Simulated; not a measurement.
Correlation energies from several functionals, in hartree. Species: Zn [Ar] 3d10 4s2; Si3+ [Ne] 3s1. All-electron calculation, non-relativistic Kohn-Sham, exchange-only B88, spin-polarised, spherical densities, point nucleus. Program: a radial shooting solver on a logarithmic mesh with Libxc functionals. Every spin shell is full or empty, so the densities are truly spherical. Functionals are evaluated on that one density, not self-consistently.

functional,Zn,Si3+
PW92,-2.6512,-0.90808
VWN5,-2.6636,-0.91276
PZ,-2.6472,-0.90504
Wigner,-1.5839,-0.54686
Chachiyo,-2.6103,-0.89245
PBEsol,-1.6059,-0.47397
P86,-1.5937,-0.45254
PW91,-1.5193,-0.44515
AM05,-2.4398,-0.81943
OP (B88),-1.3741,-0.44255
revTPSS,-1.4278,-0.41096
r2SCAN,-1.4329,-0.40186
B95,-1.6741,-0.48027
Tao-Mo,-1.3343,-0.36226

Cost: of two timed runs behind this, the shorter took 0.16 s of wall time and the longer 0.26 s, on one thread (processor not recorded).
